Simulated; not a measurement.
Reactions of CH7GaSiZn, SMILES `[SiH3][CH2][Zn][GaH2]`.

Calculated with an electronic-structure code (gas phase, PBE0-D4/def2-TZVP geometries, no zero-point term in ΔE). CCSD(T)/CBS adds triple-zeta CCSD(T) − MP2 to the extrapolated MP2 energy (def2 sets, frozen cores). This one scheme is used for every species, atoms too. DFT in def2-TZVPP. Open shells (•) are unrestricted, without spin–orbit coupling. Spin–orbit coupling would lower the free atoms: a little for C, Si; clearly for Ga. For Ga, Ge outer-core shells are correlated without core-valence functions, so the limit isn't a true one: a few kJ/mol of doubt a bond, and 10 to 20 or more in all where bonds break to atoms. Scalar relativity is left out up to krypton. One conformer a species, not always the lowest. Close contacts that the SMILES don't draw, and that count in the energies: Ga···S 2.62 Å in `S[CH2][GaH2]`.

| reaction | CCSD(T)/CBS(def2) (kJ/mol) |
| --- | --- |
| `[SiH3][CH2][Zn][GaH2]` + `[OH][GeH2][F]` → `[F][Zn][GaH2]` + `[OH][GeH2][CH2][SiH3]` | ? |
| `[SiH3][CH2][Zn][GaH2]` + `C[Si](C)(F)F` → `C[Si](C)(F)[GaH2]` + `[F][Zn][CH2][SiH3]` | 121 |
| `[SiH3][CH2][Zn][GaH2]` + H–F → `[F][Zn][GaH2]` + `C[SiH3]` | -100 |
| `[SiH3][CH2][Zn][GaH2]` + H–F → `[F][Zn][CH2][SiH3]` + `[GaH3]` | -37 |
| `[SiH3][CH2][Zn][GaH2]` → C• + Ga• + 7 H• + Si• + Zn (atom) | ? |
| `[SiH3][CH2][Zn][GaH2]` + `C=CCF` → `[F][Zn][CH2][SiH3]` + `C=C[CH2][GaH2]` | -134 |
| `[SiH3][CH2][Zn][GaH2]` + `O=CF` → `O=[CH][GaH2]` + `[F][Zn][CH2][SiH3]` | -15 |
| `[SiH3][CH2][Zn][GaH2]` + `FCS` → `S[CH2][GaH2]` + `[F][Zn][CH2][SiH3]` | -135 |

(1) Fill in the missing values. (Best estimate.)

Largest T1 diagnostic: 0.017, for Zn (atom).

Answers

(1) The program gave: `[SiH3][CH2][Zn][GaH2]` + `[OH][GeH2][F]` → `[F][Zn][GaH2]` + `[OH][GeH2][CH2][SiH3]`: -29.0 kJ/mol; `[SiH3][CH2][Zn][GaH2]` → C• + Ga• + 7 H• + Si• + Zn (atom): +3001.0 kJ/mol.

Wall-clock times of runs on species here (2 to 13 atoms): PBE0-D4/def2-TZVPP single point (16 runs), 0.15 to 3.8 s each on 2 to 4 threads, plus one NVIDIA H100 GPU for 2 of the runs; PBE0-D4/def2-TZVP vibrational analysis (14 runs), 1.2 s to 2.5 min each on 2 to 4 threads, plus one NVIDIA H100 GPU for 2 of the runs. They ran on various AMD EPYC and Arm Neoverse processors (where recorded). Some hosts and some GPUs were shared, so the times are rough. The program was a development build.
